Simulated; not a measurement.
F6Ga2, singlet, at a GFN2-xTB geometry (such geometries of metal compounds can be far from the true shape); B3LYP/3-21G.

Here is a job for the program.
Input:
```yaml
crystal:
  periodic: [false, false, false]
  atoms:
    - {symbol: Ga, position_ang: [1.49344087, -0.01219312, 0.00487667]}
    - {symbol: Ga, position_ang: [-1.49344087, 0.01219312, -0.00487667]}
    - {symbol: F, position_ang: [0.00997629, 1.22366173, 0.00435718]}
    - {symbol: F, position_ang: [2.24652535, -0.02381665, 1.54492966]}
    - {symbol: F, position_ang: [2.25665567, -0.01294933, -1.53022501]}
    - {symbol: F, position_ang: [-0.00997629, -1.22366173, -0.00435718]}
    - {symbol: F, position_ang: [-2.25665567, 0.01294933, 1.53022501]}
    - {symbol: F, position_ang: [-2.24652535, 0.02381665, -1.54492966]}
basis:
  gaussian:
    orbitals: 3-21G.json
hamiltonian:
  xc: b3lyp
```
The basis file holds 3-21G in the JSON format of the Basis Set Exchange.

**Question.** Predict the main parts of the log of this run.

**Answer.** 
```
Functional definition: B3LYP
965 factors; integrals over basis functions are off by at most 2.8e-4 eV
mean field evaluation 1: about -120460.8037 eV, gradient 7.4e1 eV
mean field evaluation 2: about -120448.5831 eV, gradient 1.2e2 eV
mean field evaluation 4: about -120468.9923 eV, gradient 2.8e0 eV
mean field evaluation 8: about -120469.0480 eV, gradient 1.0e-1 eV
mean field evaluation 16: about -120469.0480 eV, gradient 1.8e-5 eV
mean field -120469.04800697 eV, -4427.1558574026 hartree, gradient 3.9e-6 eV, S^2 0.000000; 0 other end points of the search recorded, 0 dependent functions left out
reference -120469.04831487 eV, -4427.1558687179 hartree; 58, 58 occupied and 42, 42 virtual orbitals, 965 factors
Total energy: -120469.04831487 eV, -4427.1558687179 hartree
```
